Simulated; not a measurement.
Results of a calculation; reference values are marked as such.
Numerical settings for the lawrencium ion Lr20+, [Hg] 5f3. Level of theory: scalar-relativistic Kohn-Sham, PBE, spin-unpolarised, spherical densities, point nucleus (a radial shooting solver on a logarithmic mesh with Libxc functionals). The defaults (mesh step 0.008 in ln r, mesh end at 40 bohr or more with all orbitals vanishing there, Anderson mixing 0.5 over 9 steps, residual threshold near 1e-9 with the energy settled to 1e-9 hartree or 1e-11 of itself, here a cap of 57 iterations) give E = -37415.708 hartree and 5f at -421.95 eV in 15 iterations. Run on one thread of a shared host, so times are rough (Intel(R) Xeon(R) Platinum 8488C): 0.37 s of CPU time, 0.37 s wall, 15 iterations on 2476 mesh points. Changes against that run (0 stands for a change within the tolerance of the run):

setting                    iterations  converged  E (mhartree)  e(5f) (meV)  CPU (s)
mesh step in ln r 0.03             15        yes       +0.0386     -0.00784      0.1
mesh step in ln r 0.12              4         no      diverged            -     0.02
mesh step in ln r 0.02             15        yes      +0.00313            0     0.13
mesh end (bohr) 1                  15        yes     +6.32e+04    +1.53e+05      0.3
mesh end (bohr) 12                 15        yes             0            0     0.34
residual threshold 1e-13           22        yes             0            0     0.39
residual threshold 0.1             11        yes      +0.00209        +0.51     0.26
mixing 1.5                         14        yes             0            0     0.25
linear mixing, mixing 0.8          21        yes             0            0     0.29
linear mixing, mixing 1            50        yes             0            0     0.86
mixing history 20                  21        yes             0            0     0.43
iteration cap 2                     2         no     +7.36e+04    -2.61e+05     0.07

Settings that end as converged yet miss the energy by more than 1 mhartree: mesh end (bohr) 1 (+63.2 hartree). A mesh that ends early acts as a hard wall.
